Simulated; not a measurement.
Single points on C₆H₁₆Si₄, a cluster cut from zinc blende SiC (hydrogen-capped).

```yaml
crystal:
  periodic: [false, false, false]
  atoms:
    - {symbol: C, position_ang: [0.005029, -2.179276, 0.003973]}
    - {symbol: C, position_ang: [-0.001952, -0.004016, -2.179270]}
    - {symbol: C, position_ang: [-2.179375, -0.004955, 0.001817]}
    - {symbol: C, position_ang: [0.001810, 0.003981, 2.179299]}
    - {symbol: C, position_ang: [-0.004877, 2.179243, -0.003690]}
    - {symbol: C, position_ang: [2.179212, 0.005009, -0.002118]}
    - {symbol: Si, position_ang: [-1.108397, -1.114533, -1.106876]}
    - {symbol: Si, position_ang: [1.113412, -1.105234, 1.110940]}
    - {symbol: Si, position_ang: [1.106266, 1.110502, -1.112993]}
    - {symbol: Si, position_ang: [-1.111635, 1.109364, 1.108892]}
    - {symbol: H, position_ang: [0.637204, -2.842266, -0.626562]}
    - {symbol: H, position_ang: [-0.623801, -2.843304, 0.636741]}
    - {symbol: H, position_ang: [0.630109, -0.634960, -2.841977]}
    - {symbol: H, position_ang: [-0.635032, 0.624190, -2.843588]}
    - {symbol: H, position_ang: [-2.841136, -0.636265, 0.634490]}
    - {symbol: H, position_ang: [-2.844640, 0.623574, -0.629963]}
    - {symbol: H, position_ang: [-0.627072, -0.627440, 2.844559]}
    - {symbol: H, position_ang: [0.631977, 0.637812, 2.841049]}
    - {symbol: H, position_ang: [-0.637654, 2.840907, -0.634991]}
    - {symbol: H, position_ang: [0.625636, 2.844636, 0.625991]}
    - {symbol: H, position_ang: [2.843400, -0.625901, -0.632655]}
    - {symbol: H, position_ang: [2.842042, 0.638667, 0.627079]}
    - {symbol: H, position_ang: [-1.980119, -1.991198, -1.977505]}
    - {symbol: H, position_ang: [1.989257, -1.974582, 1.984766]}
    - {symbol: H, position_ang: [1.976318, 1.984075, -1.988390]}
    - {symbol: H, position_ang: [-1.985973, 1.981951, 1.980993]}
basis:
  gaussian: {orbitals: def2-SVP, initial_orbitals: start.molden}
hamiltonian: {xc: {text: "exchange = 0.50*pbe_x + 0.50*exact_x\ncorrelation = pbe_c"}}
scf: {omitted_lower_state_checks: [starts]}
output: {orbitals: {seedname: orbitals}}
```

The file start.molden holds the orbitals of an earlier run on this structure, at another level or in another basis.

```sh
$ dft run in.yaml --threads 2 --pin off --events-out ev --progress --plain --max-ram 32768MiB --backend cuda --devices 0, --max-vram 18GiB
```

Shortened log:

```
Functional definition: unnamed
2908 factors; their error is unknown
mean field evaluation 1: about -37965.9686 eV, gradient 1.2e1 eV
mean field evaluation 2: about -37966.2351 eV, gradient 2.4e-1 eV
mean field evaluation 4: about -37966.7307 eV, gradient 5.2e-4 eV
mean field -37966.73073227 eV, -1395.2516196366 hartree, gradient 5.8e-6 eV, S^2 0.000000; 0 other end points of the search recorded, 0 dependent functions left out
reference -37966.73075920 eV, -1395.2516206262 hartree; 54, 54 occupied and 182, 182 virtual orbitals, 2908 factors
Total energy: -37966.73075920 eV, -1395.2516206262 hartree
Checks for a lower state left out: starts
```

Run time 17 s (2 threads of AMD EPYC 7R13 on a shared host and a share (18 GiB) of an NVIDIA H100 80GB HBM3), peak host memory 0.89 GiB.

As the first input, with `gaussian: {orbitals: def2-TZVP, initial_orbitals: start.molden}`, `hamiltonian: {xc: pbe}`, `correlation: {method: rpa}` and without the key `output` (abridged; 17 s):

```
Functional definition: PBE
mean field -37974.85886342 eV, -1395.5503229467 hartree, gradient 1.3e-6 eV, S^2 0.000000
26 core orbitals not correlated: weight in the atoms' cores, before any rotation towards them, 1.000 or more for the frozen orbitals, at most 0.000 for the correlated occupied ones
Total energy: -37956.74091058 eV, -1394.8845004607 hartree
Checks for a lower state left out: starts
```

As the first input, with `gaussian: {orbitals: STO-3G}`, `hamiltonian: {xc: hf}` (abridged; 17 s):

```
Functional definition: HF
mean field -37453.74534706 eV, -1376.3997544439 hartree, gradient 2.3e-5 eV, S^2 0.000000
Total energy: -37453.74534706 eV, -1376.3997544439 hartree
Checks for a lower state left out: starts
```

The first input with `hamiltonian: {xc: {text: "exchange = 0.90*pbe_x + 0.10*exact_x\ncorrelation = pbe_c"}}` (abridged; 16 s):

```
Functional definition: unnamed
mean field -37958.64539779 eV, -1394.9544890747 hartree, gradient 1.2e-5 eV, S^2 0.000000
Total energy: -37958.64544395 eV, -1394.9544907712 hartree
Checks for a lower state left out: starts
```

As the first input, with `gaussian: {orbitals: 6-31G}`, `hamiltonian: {xc: hf}` (abridged; 15 s):

```
Functional definition: HF
mean field -37879.42518509 eV, -1392.0431999555 hartree, gradient 5.3e-5 eV, S^2 0.000000
Total energy: -37879.42518509 eV, -1392.0431999555 hartree
Checks for a lower state left out: starts
```

Geometry: PBE-D4/def2-SVP.

Correlated methods freeze 26 core orbitals.
